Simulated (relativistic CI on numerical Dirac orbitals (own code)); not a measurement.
## Inner-shell lines of In¹³⁺

Method of calculation: Dirac-Coulomb-Breit CI, KLI orbitals optimised for each configuration, QED by a radiative potential, valence Slater integrals scaled by 0.85 (own radial code, finite nucleus).

CI space (outside the closed core 1s2 2s2 3s2 3p6 3d10 4s2 4p6): 2p6, 2p5 4d, 2p5 5s, 2p5 5d. Levels of other configurations are missing.

The table holds the strongest lines. The upper levels have an inner-shell vacancy. Auger decay, open to those above the ionisation limit, is not computed, and radiative decays to configurations outside the model are missing too. Absolute energies can be off by a few tenths of a per cent, so close lines can change order. LS names give the leading component, which can be well under half, for lower levels too. Brackets number the levels in order of energy.

```json
{"λ (Å)": "3.29441", "Upper": "2p5 4d 3P°_1 [3]", "Lower": "2p6 1S_0 [1]", "A (s⁻¹)": "1.64e+10", "gA (s⁻¹)": "4.93e+10"}
{"λ (Å)": "3.29046", "Upper": "2p5 4d 1P°_1 [9]", "Lower": "2p6 1S_0 [1]", "A (s⁻¹)": "4.93e+13", "gA (s⁻¹)": "1.48e+14"}
{"λ (Å)": "3.2218", "Upper": "2p5 5s 1P°_1 [11]", "Lower": "2p6 1S_0 [1]", "A (s⁻¹)": "8.43e+11", "gA (s⁻¹)": "2.53e+12"}
{"λ (Å)": "3.18351", "Upper": "2p5 5d 3P°_1 [13]", "Lower": "2p6 1S_0 [1]", "A (s⁻¹)": "1.22e+10", "gA (s⁻¹)": "3.66e+10"}
{"λ (Å)": "3.18221", "Upper": "2p5 5d 1P°_1 [19]", "Lower": "2p6 1S_0 [1]", "A (s⁻¹)": "1.75e+13", "gA (s⁻¹)": "5.25e+13"}
{"λ (Å)": "3.12022", "Upper": "2p5 4d 3D°_1 [21]", "Lower": "2p6 1S_0 [1]", "A (s⁻¹)": "2.82e+13", "gA (s⁻¹)": "8.45e+13"}
{"λ (Å)": "3.0565", "Upper": "2p5 5s 3P°_1 [25]", "Lower": "2p6 1S_0 [1]", "A (s⁻¹)": "3.30e+11", "gA (s⁻¹)": "9.90e+11"}
{"λ (Å)": "3.02144", "Upper": "2p5 5d 3D°_1 [27]", "Lower": "2p6 1S_0 [1]", "A (s⁻¹)": "9.75e+12", "gA (s⁻¹)": "2.92e+13"}
```

Timing: the calculation behind this took 0.24 s of wall time on one thread (processor not recorded).
